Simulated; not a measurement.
`BN(B)C` + `[SiH3]O[SiH2][SiH3]` → `B[SiH]([SiH3])O[SiH3]` + `BNC`  (formal exchange of groups at a B–N bond)

Computed with an electronic-structure code on PBE0-D4/def2-TZVP structures; ΔE is electronic, products minus reactants. CBS: MP2 limit from def2 TZ/QZ plus the TZ coupled-cluster correction, frozen cores. This one scheme is used for every species. Functionals use def2-TZVPP. One conformer a species, not always the lowest.

```
  level  ΔE (eV)
ωB97M-V     1.22
    PBE     1.03
```

(1) What does CCSD(T)/CBS give? (An estimate is asked.)

Largest T1 diagnostic among the species: 0.013.

Results:

(1) The program gave: +1.21 eV. The listed levels differ from it by 0.01, -0.18 eV.

From PBE to PBE0 (25 % exact exchange), in def2-TZVPP and without D4, ΔE moves by +0.07 eV.

CCSD(T)/CBS has its own doubt, a few kJ/mol and more with outer-core shells, so smaller differences from it don't rank the levels.

Wall-clock times of runs on species here: PBE0-D4/def2-TZVP vibrational analysis (3 runs), 28 s to 2.3 min each. They ran on 2 to 4 threads of AMD EPYC 7R13 or Arm Neoverse V2 (where recorded). Some shared hosts; development build.
